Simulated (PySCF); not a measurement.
C₂H₇Al, charge +1, doublet, at a GFN2-xTB geometry (such geometries of metal compounds can be far from the true shape) (a state made from the parent by changing its charge; the spin is typed, not shown lowest); CAMB3LYP/6-31G, TDA run with PySCF.

A correct input:

Here is a job for PySCF.
```python
from pyscf import gto, scf, dft, tdscf

mol = gto.Mole()
mol.atom = '''
    Al    0.215750   -0.058623   -0.174075
    C    -0.491612   -1.822315    0.463566
    H     0.095499   -2.581909   -0.080292
    H    -1.557255   -1.946942    0.232044
    H    -0.342761   -1.950567    1.543594
    C     0.062029    1.939041   -0.116963
    H     0.903838    2.310370   -0.726008
    H     0.147880    2.329896    0.905089
    H    -0.884248    2.283969   -0.553600
    H     1.409788   -0.383066   -1.137467
'''
mol.basis = '6-31g'
mol.charge = 1
mol.spin = 1
mol.verbose = 4
mol.build()

mf = dft.UKS(mol)
mf.xc = 'camb3lyp'
mf.kernel()
td = mf.TDA()
td.nstates = 5
td.kernel()
td.analyze()
```

It converges to -322.38170 Eh.

Edit:
```diff
 td = mf.TDA()
-td.nstates = 5
+td.nstate = 5
 td.kernel()
```

### Question
Predict the outcome of the edited job.

### Answer
td.nstate is no attribute, so the default of three states ran. The run ends without an error and gives excitation energies of 0.49, 3.43, 3.52 eV, where the correct input gives 0.49, 3.43, 3.52, 3.55, 3.69 eV.

Edit:
```diff
 '''
-mol.basis = '6-31g'
+mol.basis = 'sto-3g'
 mol.charge = 1
```

### Question
What does the program do after this edit?

### Answer
A minimal basis was used for excited states. The run ends without an error and gives excitation energies of 0.63, 3.88, 4.01, 4.06, 4.18 eV, where the correct input gives 0.49, 3.43, 3.52, 3.55, 3.69 eV.

Edit:
```diff
 td.nstates = 5
+td.max_cycle = 1
 td.kernel()
```

### Question
What does the program do after this edit?

### Answer
td.max_cycle is too small. The run doesn't converge: `TD-SCF states [0, 1, 2, 3, 4] not converged.`.
